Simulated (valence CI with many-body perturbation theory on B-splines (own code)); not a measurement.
**Ts XXXVII: E2, M1 decay**

Method: relativistic CI+MBPT: three valence electrons over a frozen Dirac-Fock core [Xe] 4f14 5d10, radial functions for each j: 8 s, 8 p, 9 d, 9 f, 6 g, 3 h, 2 i, with the one-electron correlation potential Σ1 (screened to all orders), the two-electron term Σ2, the three-electron term Σ3, Breit, model QED; selected single and double excitations, second order for the rest (own B-spline code, finite nucleus).

The last digits are not significant, and no measured levels were compared; by estimate large intervals hold to a few tenths of a per cent, small ones and those within an open d or f shell to about a per cent. The start configuration was taken from a lighter ion of the sequence.

Lines 1 to 50 of 120 in falling wavelength, among levels below 469280 cm⁻¹, chosen from the decays that carry over 1 % of a level's rate. Wavelengths and rates use the calculated energies. Electric multipoles are in the length gauge, E1 and E2 with the static RPA response of the core. S is in atomic units (e²a₀⁴ for E2 and M2, e²a₀⁶ for E3), for M1 in squared Bohr magnetons. Weak lines are less certain than strong ones. Lines between different terms over intervals too small for the method are left out, as are lines whose strength nearly cancels.

Levels are named by their leading jj configuration (3d3/2^4 stands for four electrons in 3d with j = 3/2), which in mixed levels can hold well under half, so a name can repeat and another be missing. Letters in brackets count levels of one name in rising energy.

| λ vac (nm) | Upper | Lower | Type | A (s⁻¹) | S (a.u.) |
| --- | --- | --- | --- | --- | --- |
| 891.0 | (5f5/2^2 5f7/2) J=9/2 [b] | (5f5/2^2 5f7/2) J=11/2 [b] | M1 | 9.25e+00 | 2.42e+00 |
| 668.0 | (5f5/2^2 5f7/2) J=15/2 | (5f5/2^2 5f7/2) J=13/2 | M1 | 2.54e+01 | 4.49e+00 |
| 493.6 | (5f5/2^3) J=5/2 | (5f5/2^3) J=3/2 | M1 | 3.93e+00 | 1.05e-01 |
| 438.6 | (5f5/2^2 5f7/2) J=9/2 [b] | (5f5/2^2 5f7/2) J=7/2 [b] | M1 | 1.37e+02 | 4.29e+00 |
| 416.4 | (5f5/2^2 5f7/2) J=3/2 [b] | (5f5/2^2 5f7/2) J=3/2 [a] | M1 | 1.10e+02 | 1.18e+00 |
| 388.0 | (5f5/2^2 5f7/2) J=11/2 [b] | (5f5/2^2 5f7/2) J=13/2 | M1 | 2.63e+01 | 6.83e-01 |
| 355.0 | (5f5/2^2 5f7/2) J=13/2 | (5f5/2^2 5f7/2) J=11/2 [a] | M1 | 3.04e+02 | 7.06e+00 |
| 328.9 | (5f5/2 5f7/2^2) J=17/2 | (5f5/2 5f7/2^2) J=15/2 | M1 | 1.43e+02 | 3.40e+00 |
| 278.8 | (5f5/2^2 5f7/2) J=9/2 [b] | (5f5/2^2 5f7/2) J=7/2 [a] | M1 | 6.00e+00 | 4.82e-02 |
| 264.1 | (5f5/2^2 5f7/2) J=11/2 [b] | (5f5/2^2 5f7/2) J=9/2 [a] | M1 | 8.14e+01 | 6.67e-01 |
| 243.7 | (5f5/2 5f7/2^2) J=9/2 [c] | (5f5/2 5f7/2^2) J=9/2 [b] | M1 | 1.17e+02 | 6.30e-01 |
| 224.3 | (5f5/2^2 5f7/2) J=7/2 [c] | (5f5/2^2 5f7/2) J=9/2 [b] | M1 | 1.24e+02 | 4.14e-01 |
| 213.6 | (5f5/2 5f7/2^2) J=13/2 [b] | (5f5/2 5f7/2^2) J=13/2 [a] | M1 | 1.30e+02 | 6.55e-01 |
| 203.7 | (5f5/2^2 5f7/2) J=9/2 [b] | (5f5/2^2 5f7/2) J=9/2 [a] | M1 | 1.39e+02 | 4.35e-01 |
| 200.4 | (5f5/2^3) J=5/2 | (5f5/2^3) J=9/2 | E2 | 7.37e-01 | 1.28e-01 |
| 185.4 | (5f5/2^2 5f7/2) J=11/2 [b] | (5f5/2^2 5f7/2) J=11/2 [a] | M1 | 7.75e+01 | 2.20e-01 |
| 182.2 | (5f5/2 5f7/2^2) J=9/2 [c] | (5f5/2 5f7/2^2) J=7/2 [a] | M1 | 2.06e+02 | 4.62e-01 |
| 172.7 | (5f5/2 5f7/2^2) J=7/2 [b] | (5f5/2^2 5f7/2) J=7/2 [c] | M1 | 2.32e+03 | 3.55e+00 |
| 168.8 | (5f5/2^2 5f7/2) J=7/2 [c] | (5f5/2^2 5f7/2) J=5/2 [b] | M1 | 1.15e+03 | 1.64e+00 |
| 165.6 | (5f5/2 5f7/2^2) J=9/2 [c] | (5f5/2 5f7/2^2) J=9/2 [a] | M1 | 1.52e+02 | 2.56e-01 |
| 158.6 | (5f5/2 5f7/2^2) J=5/2 [c] | (5f5/2 5f7/2^2) J=5/2 [b] | M1 | 7.52e+02 | 6.67e-01 |
| 154.0 | (5f5/2 5f7/2^2) J=7/2 [c] | (5f5/2 5f7/2^2) J=7/2 [a] | M1 | 5.67e+02 | 6.15e-01 |
| 153.5 | (5f5/2^2 5f7/2) J=9/2 [b] | (5f5/2^2 5f7/2) J=11/2 [a] | M1 | 2.26e+01 | 3.03e-02 |
| 150.4 | (5f5/2^2 5f7/2) J=5/2 [a] | (5f5/2^3) J=5/2 | M1 | 9.82e+02 | 7.43e-01 |
| 148.8 | (5f5/2^2 5f7/2) J=3/2 [a] | (5f5/2^3) J=5/2 | M1 | 5.92e+02 | 2.89e-01 |
| 146.0 | (5f5/2 5f7/2^2) J=5/2 [c] | (5f5/2 5f7/2^2) J=3/2 [b] | M1 | 2.05e+03 | 1.42e+00 |
| 144.6 | (5f5/2^2 5f7/2) J=7/2 [a] | (5f5/2^3) J=5/2 | M1 | 4.41e+02 | 3.95e-01 |
| 144.6 | (5f5/2 5f7/2^2) J=9/2 [c] | (5f5/2^2 5f7/2) J=7/2 [c] | M1 | 6.86e+02 | 7.69e-01 |
| 142.3 | (5f5/2 5f7/2^2) J=11/2 [a] | (5f5/2^2 5f7/2) J=11/2 [b] | M1 | 8.83e+02 | 1.13e+00 |
| 137.5 | (5f5/2 5f7/2^2) J=9/2 [b] | (5f5/2^2 5f7/2) J=9/2 [b] | M1 | 3.79e+03 | 3.65e+00 |
| 134.0 | (5f5/2 5f7/2^2) J=13/2 [a] | (5f5/2^2 5f7/2) J=13/2 | M1 | 2.82e+03 | 3.52e+00 |
| 131.6 | (5f5/2 5f7/2^2) J=3/2 [a] | (5f5/2^2 5f7/2) J=3/2 [b] | M1 | 4.51e+02 | 1.52e-01 |
| 130.1 | (5f5/2 5f7/2^2) J=3/2 [a] | (5f5/2^2 5f7/2) J=5/2 [b] | M1 | 1.53e+03 | 5.01e-01 |
| 126.2 | (5f5/2 5f7/2^2) J=7/2 [c] | (5f5/2^2 5f7/2) J=7/2 [c] | M1 | 2.20e+03 | 1.31e+00 |
| 124.3 | (5f5/2^2 5f7/2) J=7/2 [c] | (5f5/2^2 5f7/2) J=7/2 [a] | M1 | 2.57e+02 | 1.46e-01 |
| 124.1 | (5f5/2 5f7/2^2) J=15/2 | (5f5/2^2 5f7/2) J=15/2 | M1 | 6.78e+03 | 7.68e+00 |
| 122.9 | (5f5/2 5f7/2^2) J=11/2 [b] | (5f5/2^2 5f7/2) J=9/2 [b] | M1 | 2.89e+03 | 2.38e+00 |
| 122.4 | (5f5/2 5f7/2^2) J=7/2 [a] | (5f5/2^2 5f7/2) J=7/2 [b] | M1 | 2.25e+03 | 1.22e+00 |
| 121.6 | (5f5/2^2 5f7/2) J=7/2 [b] | (5f5/2^3) J=5/2 | M1 | 1.33e+04 | 7.12e+00 |
| 120.3 | (5f5/2^2 5f7/2) J=7/2 [c] | (5f5/2^2 5f7/2) J=5/2 [a] | M1 | 1.56e+03 | 8.06e-01 |
| 116.0 | (5f5/2 5f7/2^2) J=5/2 [a] | (5f5/2^2 5f7/2) J=3/2 [b] | M1 | 1.76e+03 | 6.13e-01 |
| 115.3 | (5f5/2^2 5f7/2) J=5/2 [a] | (5f5/2^3) J=3/2 | M1 | 1.05e+04 | 3.59e+00 |
| 114.9 | (5f5/2 5f7/2^2) J=5/2 [a] | (5f5/2^2 5f7/2) J=5/2 [b] | M1 | 1.77e+02 | 5.97e-02 |
| 114.3 | (5f5/2^2 5f7/2) J=3/2 [a] | (5f5/2^3) J=3/2 | M1 | 1.01e+04 | 2.24e+00 |
| 112.1 | (5f5/2 5f7/2^2) J=9/2 [a] | (5f5/2^2 5f7/2) J=7/2 [a] | M1 | 6.38e+03 | 3.33e+00 |
| 111.5 | (5f7/2^3) J=15/2 | (5f5/2 5f7/2^2) J=15/2 | M1 | 9.04e+03 | 7.43e+00 |
| 111.4 | (5f5/2^2 5f7/2) J=11/2 [a] | (5f5/2^3) J=9/2 | M1 | 2.12e+04 | 1.30e+01 |
| 110.7 | (5f5/2^2 5f7/2) J=5/2 [b] | (5f5/2^3) J=5/2 | M1 | 7.63e+03 | 2.30e+00 |
| 109.6 | (5f5/2^2 5f7/2) J=3/2 [b] | (5f5/2^3) J=5/2 | M1 | 4.37e+03 | 8.54e-01 |
| 108.0 | (5f5/2 5f7/2^2) J=11/2 [b] | (5f5/2^2 5f7/2) J=11/2 [b] | M1 | 8.57e+03 | 4.80e+00 |

The calculation behind this took 2.7 min (wall time) on one thread of Arm Neoverse V1. The host was shared with other jobs.
